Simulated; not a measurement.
Reaction (atomization): `BB1CC1` → 2 B• + 2 C• + 6 H•

Program: an electronic-structure code. Geometries: PBE0-D4/def2-TZVP. ΔE: electronic, gas phase. CBS: MP2 limit from def2 TZ/QZ plus the TZ coupled-cluster correction, frozen cores. This one scheme is used for every species, atoms too. DFT in def2-TZVPP. No spin–orbit coupling; open shells (•) take unrestricted orbitals. Spin–orbit coupling would lower the free atoms: a little for B, C.

| level | ΔE (eV) |
| --- | --- |
| PBE-D4 | 40.26 |
| CAM-B3LYP-D4 | 39.60 |
| ωB97M-V | 39.47 |
| r2SCAN | 39.73 |
| BHLYP | 38.50 |
| CCSD(T)/def2-TZVPP | 38.15 |
| HF/CBS(def2) | 30.32 |
| MP2/CBS(def2) | 39.54 |

(1) What does CCSD(T)/CBS give? (Estimate.)

Largest T1 diagnostic among the species: 0.014.

Answers

(1) The program gave: +38.95 eV. The listed levels differ from it by 1.31, 0.65, 0.52, 0.78, -0.45, -0.80, -8.63, 0.59 eV.

The D4 term adds +0.23 eV with B3LYP and +0.12 eV with PBE0; it sums over pairs of atoms, weighted by their polarisabilities, and B3LYP, whose exchange is more repulsive, gets the larger term. From BLYP to BHLYP (50 % exact exchange), in def2-TZVPP and without D4, ΔE moves by −0.44 eV: exact exchange takes away binding that semilocal exchange gives to molecules.

B3LYP here is the variant with VWN-RPA as its local correlation; programs differ in this.

For atomizations the MP2-based limit and the directly extrapolated one differ by several kJ/mol either way, and by 10 to 25 for some Ge, Se and Sn compounds, so smaller differences from it don't rank the levels.

Wall-clock times of runs on species here (10 atoms): PBE0-D4/def2-TZVPP single point, 2.3 s; CAM-B3LYP-D4/def2-TZVPP single point, 3.1 s; B3LYP-D4/def2-TZVPP single point, 3.4 s; wB97M-V/def2-TZVPP single point, 8 s; PBE0-D4/def2-TZVP relaxation, 15 s; PBE0-D4/def2-TZVP vibrational analysis, 1.7 min. They ran on 2 threads of AMD EPYC 7B13. The hosts were shared, so the times are rough. The program was a development build.
